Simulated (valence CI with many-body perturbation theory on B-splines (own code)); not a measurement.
# E1 line list for Mt¹⁰³⁺

Calculated by valence CI with perturbative core correlation (CI+MBPT): four valence electrons over a frozen Dirac-Fock core [He], radial functions for each j: 11 s, 11 p, 9 d, 7 f, 5 g, 2 h, 1 i, with the one-electron correlation potential Σ1 (screened to all orders), the two-electron term Σ2, the three-electron term Σ3, Breit, model QED; selected single and double excitations, second order for the rest (own B-spline code, finite nucleus).

The last digits are not significant, and no measured levels were compared; by estimate large intervals hold to a few tenths of a per cent, small ones and those within an open d or f shell to about a per cent. Among the levels kept, up to 280 cm⁻¹ of a level comes from second order outside the variational space, and about a tenth of that is noise between levels of different J, which matters for small intervals.

Lines 201 to 207 of 207 in falling wavelength, among levels below 2730.2 Ry, chosen from the strongest by gf and those to the six lowest levels. Wavelengths and rates use the calculated energies. Electric multipoles are in the length gauge, E1 and E2 with the static RPA response of the core. Weak lines are less certain than strong ones. Lines between different terms over intervals too small for the method are left out, as are lines whose strength nearly cancels. The highest levels of a list are the least certain.

Levels are named by their leading jj configuration (3d3/2^4 stands for four electrons in 3d with j = 3/2), which in mixed levels can hold well under half, so a name can repeat and another be missing.

```json
{"λ vac (nm)": "0.05574", "Upper": "(2s^2 2p1/2 3d5/2) J=2", "Lower": "(2s^2 2p1/2 2p3/2) J=2", "A (s⁻¹)": "7.70e+14", "S (a.u.) with core polarisation": "3.29e-04", "S without": "3.29e-04"}
{"λ vac (nm)": "0.05572", "Upper": "(2s^2 2p1/2 3d5/2) J=2", "Lower": "(2s^2 2p1/2 2p3/2) J=1", "A (s⁻¹)": "6.84e+15", "S (a.u.) with core polarisation": "2.92e-03", "S without": "2.92e-03"}
{"λ vac (nm)": "0.04407", "Upper": "(2s^2 2p1/2 3s) J=1", "Lower": "(2s^2 2p1/2^2) J=0", "A (s⁻¹)": "2.80e+14", "S (a.u.) with core polarisation": "3.55e-05", "S without": "3.54e-05"}
{"λ vac (nm)": "0.04302", "Upper": "(2s 2p1/2^2 3p1/2) J=1", "Lower": "(2s^2 2p1/2^2) J=0", "A (s⁻¹)": "3.34e+15", "S (a.u.) with core polarisation": "3.94e-04", "S without": "3.94e-04"}
{"λ vac (nm)": "0.04155", "Upper": "(2s 2p3/2^3) J=1", "Lower": "(2s^2 2p1/2^2) J=0", "A (s⁻¹)": "6.67e+06", "S (a.u.) with core polarisation": "7.09e-13", "S without": "7.04e-13"}
{"λ vac (nm)": "0.03961", "Upper": "(2s^2 2p1/2 3d3/2) J=1", "Lower": "(2s^2 2p1/2^2) J=0", "A (s⁻¹)": "1.12e+16", "S (a.u.) with core polarisation": "1.03e-03", "S without": "1.03e-03"}
{"λ vac (nm)": "0.03910", "Upper": "(2s 2p1/2^2 3p3/2) J=1", "Lower": "(2s^2 2p1/2^2) J=0", "A (s⁻¹)": "1.40e+15", "S (a.u.) with core polarisation": "1.24e-04", "S without": "1.24e-04"}
```

Cost: the calculation behind this took 2.5 min of wall time on one thread of Arm Neoverse V2. The host was shared, so the time is rough.
